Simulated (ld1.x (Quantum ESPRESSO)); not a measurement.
## thorium (Th): TM pseudisation with LDA (PZ), scalar-relativistic reference atom.

| Item | Value |
| --- | --- |
| Element | Th (Z = 90) |
| Generator | ld1.x (Quantum ESPRESSO) 7.5 |
| Type | norm-conserving Troullier–Martins (Kleinman–Bylander form) |
| Functional | LDA (PZ) |
| Relativity | scalar-relativistic |
| Frozen core | [Xe] 4f14 5d10 |
| Valence charge | 12 |
| Reference configuration | 5f0 6s2 6p6 6d2 7s2 7p0 |
| Partial waves | 6s (bound): rc 1.80 bohr; 6p (bound): rc 2.80 bohr; 6d (bound): rc 2.65 bohr; 5f (bound, empty): rc 1.35 bohr |
| Local potential | the f channel |
| Core correction | none |

Occupied shells without a wave of their own: 7s. They enter only through the test configuration that unscreens the potential.

All-electron outer shells of the reference configuration (LDA (PZ), scalar-relativistic, ld1.x):

| shell | level (eV) | outermost node (bohr) | outermost maximum (bohr) |
| --- | --- | --- | --- |
| 5p | -190.54 | 0.42 | 0.73 |
| 5d | -90.96 | 0.44 | 0.84 |
| 6s | -46.16 | 0.81 | 1.40 |
| 6p | -23.48 | 0.92 | 1.67 |
| 7s | -4.57 | 1.82 | 3.49 |
| 5f | -3.99 | 0.46 | 1.15 |
| 6d | -3.21 | 1.13 | 2.43 |
| 7p | -1.34 | 2.27 | 4.89 |

**Question.** Is a potential produced?

**Answer.** No. ld1.x (Quantum ESPRESSO) 7.5 stopped with "run_pseudo: Errors in PS-KS equation": the pseudo-atom solver did not find the valence states with the expected number of nodes, which is the usual sign of a ghost state. Before that it printed "Warning: n=2, l=0 expected 1 nodes, found 2".

Cost: the calculation behind this lasted 1.3 s of wall time on one thread (processor not recorded).
